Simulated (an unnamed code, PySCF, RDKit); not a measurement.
Two conformers of C2H5BO (SMILES C=CBO), B3LYP-D3(BJ)/def2-TZVP minima.
Conformer 1 (charge 0, multiplicity 1):
```xyz
9

C      1.6170    -0.0731    -0.0183
C      0.3838    -0.4168    -0.3993
B     -0.8681     0.2470     0.2148
O     -2.0990    -0.1455    -0.2132
H      1.7767     0.6877     0.7389
H      2.5098    -0.5262    -0.4359
H      0.2716    -1.1847    -1.1619
H     -0.7670     1.0962     1.0567
H     -2.8248     0.3154     0.2182
```
Conformer 2 (charge 0, multiplicity 1):
```xyz
9

C     -1.466     0.294     0.546
C     -0.517    -0.642     0.464
B      0.996    -0.311     0.374
O      1.383     0.995     0.378
H     -1.211     1.348     0.553
H     -2.522     0.052     0.609
H     -0.829    -1.684     0.461
H      1.831    -1.169     0.300
H      2.335     1.115     0.319
```

No zero-point or thermal terms.

Frozen-core correlation. CBS: X⁻³ extrapolation of the correlation energy, Hartree–Fock from the larger set. Rows in 3-21G carry no dispersion term and start afresh at each structure.

Run with the unnamed code (Gaussian orbitals); PySCF for 3-21G rows, the dispersion terms; RDKit for the force fields. Each number belongs to the level named beside it.

| level | electronic energy of conformer 2 less that of conformer 1 (kcal/mol) |
|---|---|
| UFF | 0.51 |
| HF/3-21G | 0.89 |
| PBE/def2-TZVPP | 1.78 |
| revPBE-D3(BJ)/def2-TZVPP | 1.72 |
| PBE0/def2-TZVPP | 1.68 |
| CAM-B3LYP-D3(BJ)/def2-TZVPP | 1.53 |
| wB97X-V/def2-TZVPP | 1.41 |
| wB97M-V/def2-TZVPP | ? |
| MP2/CBS(cc-pVTZ, cc-pVQZ) + ΔCCSD(T)/cc-pVTZ | 1.42 |

Some entries are withheld; supply them.


- wB97M-V/def2-TZVPP, electronic energy of conformer 2 less that of conformer 1 (kcal/mol): 1.48

The unnamed code is a first-principles code.
